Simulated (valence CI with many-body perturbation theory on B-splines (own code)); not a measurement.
# E1 line list for Lr²¹⁺

Calculated by configuration interaction combined with many-body perturbation theory (CI+MBPT): four valence electrons over a frozen Dirac-Fock core [Xe] 4f14 5d10, radial functions for each j: 8 s, 8 p, 9 d, 9 f, 6 g, 3 h, 2 i, with the one-electron correlation potential Σ1 (screened to all orders), the two-electron term Σ2, the three-electron term Σ3, Breit, model QED; selected single and double excitations, second order for the rest (own B-spline code, finite nucleus).

No measured spectrum was set against this ion. As an estimate, terms of the open shell hold to a few per cent of their energy, and close levels can change places; configurations with another count of f electrons can be misplaced by thousands of cm⁻¹. Core correlation moves these levels by up to 16000 cm⁻¹, and in measured spectra 5 to 20 % of such shifts remained as error; rates that hang on mixing are uncertain with them.

Lines 1 to 50 of 193 in falling wavelength, among levels below 214270 cm⁻¹, chosen from the strongest by gf and those to the six lowest levels. Wavelengths and rates use the calculated energies, so an error of 2000 cm⁻¹ moves a line at 519.1 nm by 10 % and its rate by three times that or more. Electric multipoles are in the length gauge, E1 and E2 with the static RPA response of the core. Weak lines are less certain than strong ones. Lines between different terms over intervals too small for the method are left out, as are lines whose strength nearly cancels. Where a level lies close to another of its J and parity, the split of strength between their lines is uncertain. The highest levels of a list are the least certain.

Levels are named by their leading jj configuration (3d3/2^4 stands for four electrons in 3d with j = 3/2), which in mixed levels can hold well under half, so a name can repeat and another be missing. Letters in brackets count levels of one name in rising energy.

```tsv
λ vac (nm)	Upper	Lower	A (s⁻¹)	S (a.u.) with core polarisation	S without
519.1	(5f5/2^2 5f7/2 6s) J=1 [c]	(5f5/2 6s^2 6p1/2) J=2	2.32e+03	4.81e-04	6.91e-04
504.2	(5f5/2^2 5f7/2 6s) J=2 [d]	(5f5/2 6s^2 6p1/2) J=2	1.57e+03	4.96e-04	7.25e-04
289.4	(5f5/2^2 5f7/2 6s) J=4 [d]	(5f5/2 6s^2 6p1/2) J=3	4.20e+03	4.53e-04	6.52e-04
211.1	(5f5/2 6s^2 6p1/2) J=3	(5f5/2^3 6s) J=4	5.44e+03	1.77e-04	2.54e-04
175.2	(5f5/2^2 5f7/2 6s) J=1 [c]	(5f7/2^2 6s^2) J=0	6.15e+04	4.90e-04	7.18e-04
171.8	(5f5/2^3 6s) J=3	(5f7/2^2 6s^2) J=2	7.15e+03	1.25e-04	1.83e-04
154.3	(5f5/2^2 5f7/2 6s) J=2 [a]	(5f7/2^2 6s^2) J=2	1.86e+04	1.68e-04	2.48e-04
137.3	(5f5/2^3 6s) J=4	(5f5/2 5f7/2 6s^2) J=3	1.18e+03	1.36e-05	1.98e-05
136.9	(5f5/2^3 6s) J=4	(5f5/2 5f7/2 6s^2) J=4	1.85e+04	2.11e-04	3.13e-04
136.1	(5f5/2^3 6s) J=2 [a]	(5f5/2 5f7/2 6s^2) J=1	1.02e+05	6.33e-04	9.31e-04
135.8	(5f5/2 5f7/2^2 6s) J=1	(5f7/2^2 6s^2) J=0	3.54e+04	1.31e-04	1.94e-04
129.6	(5f5/2^2 5f7/2 6s) J=2 [b]	(5f7/2^2 6s^2) J=2	5.45e+04	2.93e-04	4.34e-04
125.2	(5f5/2^3 6s) J=4	(5f5/2 5f7/2 6s^2) J=5	3.90e+01	3.40e-07	5.03e-07
122.5	(5f5/2^2 5f7/2 6s) J=7 [a]	(5f7/2^2 6s^2) J=6	5.91e+04	8.05e-04	1.19e-03
122.1	(5f5/2^3 6s) J=2 [a]	(5f5/2 5f7/2 6s^2) J=2	1.01e+05	4.53e-04	6.71e-04
121.0	(5f5/2^3 6s) J=5	(5f5/2 5f7/2 6s^2) J=4	1.07e+05	1.03e-03	1.52e-03
119.3	(5f5/2^2 5f7/2 6s) J=3 [c]	(5f7/2^2 6s^2) J=2	1.34e+05	7.86e-04	1.16e-03
117.4	(5f5/2^2 5f7/2 6s) J=3 [a]	(5f7/2^2 6s^2) J=4	2.12e+04	1.18e-04	1.75e-04
114.6	(5f5/2^2 5f7/2 6s) J=2 [c]	(5f7/2^2 6s^2) J=2	5.57e+04	2.07e-04	3.04e-04
114.1	(5f5/2^2 5f7/2 6s) J=5 [b]	(5f7/2^2 6s^2) J=4	1.59e+05	1.28e-03	1.89e-03
111.8	(5f5/2^3 6s) J=5	(5f5/2 5f7/2 6s^2) J=5	6.99e+04	5.30e-04	7.85e-04
110.8	(5f5/2^3 6s) J=1	(5f5/2^2 6s^2) J=0	4.03e+04	8.13e-05	1.17e-04
109.6	(5f5/2^2 5f7/2 6s) J=6 [a]	(5f5/2 5f7/2 6s^2) J=6	3.25e+04	2.75e-04	4.09e-04
109.2	(5f5/2^2 5f7/2 6s) J=6 [b]	(5f7/2^2 6s^2) J=6	1.21e+05	1.01e-03	1.50e-03
107.5	(5f5/2^2 5f7/2 6s) J=2 [a]	(5f5/2 5f7/2 6s^2) J=1	2.29e+05	7.03e-04	1.04e-03
106.9	(5f5/2^2 5f7/2 6s) J=3 [d]	(5f7/2^2 6s^2) J=2	9.56e+04	4.03e-04	5.94e-04
106.7	(5f5/2^2 5f7/2 6s) J=4 [b]	(5f7/2^2 6s^2) J=4	3.29e+04	1.78e-04	2.64e-04
105.4	(5f5/2^3 6s) J=3	(5f5/2 5f7/2 6s^2) J=2	1.56e+05	6.30e-04	9.29e-04
103.5	(5f5/2^2 5f7/2 6s) J=5 [a]	(5f5/2 5f7/2 6s^2) J=6	2.16e+04	1.30e-04	1.95e-04
102.7	(5f5/2^2 5f7/2 6s) J=4 [c]	(5f7/2^2 6s^2) J=4	3.07e+04	1.48e-04	2.18e-04
100.5	(5f5/2^3 6s) J=2 [a]	(5f5/2 5f7/2 6s^2) J=3	1.09e+05	2.74e-04	4.05e-04
98.51	(5f5/2^2 5f7/2 6s) J=2 [a]	(5f5/2 5f7/2 6s^2) J=2	5.07e+05	1.20e-03	1.76e-03
96.90	(5f5/2^2 5f7/2 6s) J=7 [b]	(5f7/2^2 6s^2) J=6	1.56e+04	1.05e-04	1.53e-04
96.88	(5f5/2^2 5f7/2 6s) J=6 [c]	(5f7/2^2 6s^2) J=6	4.14e+04	2.41e-04	3.53e-04
96.24	(5f5/2^2 5f7/2 6s) J=1 [a]	(5f5/2 5f7/2 6s^2) J=1	4.35e+05	5.74e-04	8.38e-04
94.90	(5f5/2^2 5f7/2 6s) J=5 [c]	(5f7/2^2 6s^2) J=4	2.36e+04	1.10e-04	1.64e-04
94.87	(5f5/2^2 5f7/2 6s) J=2 [b]	(5f5/2 5f7/2 6s^2) J=1	2.86e+05	6.03e-04	8.90e-04
93.83	(5f5/2^2 5f7/2 6s) J=7 [a]	(5f5/2 5f7/2 6s^2) J=6	2.92e+04	1.78e-04	2.66e-04
93.20	(5f5/2^3 6s) J=2 [b]	(5f5/2 5f7/2 6s^2) J=3	3.47e+04	6.93e-05	1.03e-04
92.95	(5f5/2 5f7/2^2 6s) J=3 [a]	(5f7/2^2 6s^2) J=2	4.95e+05	1.37e-03	2.03e-03
92.43	(5f5/2 5f7/2^2 6s) J=2 [a]	(5f7/2^2 6s^2) J=2	3.98e+04	7.76e-05	1.15e-04
91.02	(5f5/2 5f7/2^2 6s) J=7 [a]	(5f7/2^2 6s^2) J=6	1.11e+06	6.20e-03	9.16e-03
90.82	(5f5/2^2 5f7/2 6s) J=5 [a]	(5f5/2 5f7/2 6s^2) J=4	4.73e+05	1.92e-03	2.84e-03
90.06	(5f5/2^2 5f7/2 6s) J=5 [d]	(5f7/2^2 6s^2) J=6	4.48e+05	1.78e-03	2.63e-03
89.65	(5f5/2^2 5f7/2 6s) J=6 [a]	(5f5/2 5f7/2 6s^2) J=5	6.37e+04	2.95e-04	4.35e-04
89.33	(5f5/2^3 6s) J=4	(5f5/2^2 6s^2) J=4	2.06e+05	6.53e-04	9.67e-04
89.00	(5f5/2^2 5f7/2 6s) J=1 [a]	(5f5/2 5f7/2 6s^2) J=2	4.59e+05	4.79e-04	7.05e-04
88.92	(5f5/2^3 6s) J=3	(5f5/2 5f7/2 6s^2) J=3	1.64e+04	3.98e-05	5.94e-05
88.76	(5f5/2^3 6s) J=3	(5f5/2 5f7/2 6s^2) J=4	8.57e+01	2.07e-07	3.03e-07
88.72	(5f5/2^2 5f7/2 6s) J=3 [d]	(5f7/2^2 6s^2) J=4	6.78e+04	1.64e-04	2.42e-04
```

Run time: the run behind this took 7.6 min (wall time) on one thread of Arm Neoverse V1. The host was shared, so the time is rough.
